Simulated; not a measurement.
Calculated with an electronic-structure code (gas phase, PBE0-D4/def2-TZVP geometries, no zero-point term in ΔE). CBS: MP2 limit from def2 TZ/QZ plus the TZ coupled-cluster correction, frozen cores. This one scheme is used for every species. def2 core potentials past Kr. For Sn outer-core shells are correlated without core-valence functions, which leaves a few kJ/mol of doubt a bond.

Reaction (ligand exchange at the Al–C bond): `[AlH2]/[CH]=[CH]/[SnH3]` + `BS` → `B[S][AlH2]` + `C=[CH][SnH3]`

```tsv
species	MP2/def2-TZVPP energy (Eh)
`[AlH2]/[CH]=[CH]/[SnH3]`	-535.78900
`BS`	-424.28237
`B[S][AlH2]`	-666.88928
`C=[CH][SnH3]`	-293.21982
```

**Question.** Work out ΔE.

**Answer.** ΔE = (-666.88928) + (-293.21982) − (-535.78900) − (-424.28237) = -0.03773 Eh = -99.1 kJ/mol. CCSD(T)/CBS gives -99.2 kJ/mol.

Largest T1 diagnostic among the species: 0.015.

In def2-TZVPP, CCSD(T) changes the Hartree–Fock value by +6.8 kJ/mol (the triples alone add +0.9 kJ/mol) and MP2 changes it by +3.5 kJ/mol. From PBE to PBE0 (25 % exact exchange), in def2-TZVPP and without D4, ΔE moves by −4.6 kJ/mol.

Wall times of runs on species here (5 to 11 atoms): PBE0-D4/def2-TZVPP single point (4 runs), 0.55 to 3.4 s each on 2 to 4 threads; PBE0-D4/def2-TZVP vibrational analysis (3 runs), 8 to 69 s each on 2 threads. They ran on AMD EPYC 7R13 or Arm Neoverse V1 (where recorded). Some hosts were shared with other jobs. The program was a development build.
